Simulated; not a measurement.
Isolated molecules relaxed with PBE0-D4/def2-TZVP; ΔE leaves out vibrations. CBS: MP2 limit from def2 TZ/QZ plus the TZ coupled-cluster correction, frozen cores. DFT in def2-TZVPP. B3LYP here is the variant with VWN-RPA as its local correlation; programs differ in this. Each species was taken in one conformer, which may not be the lowest.

`B/C(O)=C/C` → `BC1(O)CC1`  (isomerisation)

```tsv
level	ΔE (kcal/mol)	difference from CCSD(T)/CBS
r2SCAN-D4	12.4	-1.4
PBE0-D4	10.8	-3.0
B3LYP-D4	18.0	4.2
ωB97X-V	11.5	-2.3
ωB97M-V	11.9	-1.9
B2PLYP	16.2	2.4
PBE	12.0	-1.8
r2SCAN	12.5	-1.3
PBE0	11.0	-2.8
B3LYP	18.5	4.7
SCS-MP2/def2-TZVPP	13.4	-0.4
CCSD/def2-TZVPP	14.4	0.6
HF/def2-QZVPP	22.9	9.1
MP2/def2-QZVPP	10.5	-3.3
SCS-MP2/def2-QZVPP	13.6	-0.2
HF/CBS(def2)	22.9	9.1
CCSD(T)/CBS	13.8	0
```

Largest T1 diagnostic among the species: 0.012.

From PBE to PBE0 (25 % exact exchange), in def2-TZVPP and without D4, ΔE moves by −1.0 kcal/mol. In def2-TZVPP, CCSD(T) changes the Hartree–Fock value by −9.4 kcal/mol (the triples alone add −0.8 kcal/mol) and MP2 changes it by −12.6 kcal/mol.

CCSD(T)/CBS has its own doubt, a few kJ/mol and more with outer-core shells, so smaller differences from it don't rank the levels.

Wall times of runs on species here (12 atoms): PBE0-D4/def2-TZVPP single point (2 runs), 2.5 to 2.7 s each; r2SCAN-D4/def2-TZVPP single point (2 runs), 4.5 to 4.9 s each; MP2/def2-QZVPP single point (2 runs), 23 to 30 s each; CCSD(T)/def2-TZVPP single point (2 runs), 2.2 to 2.7 min each. They ran on 4 threads of Arm Neoverse V1. The hosts were shared with other jobs. The program was a development build.
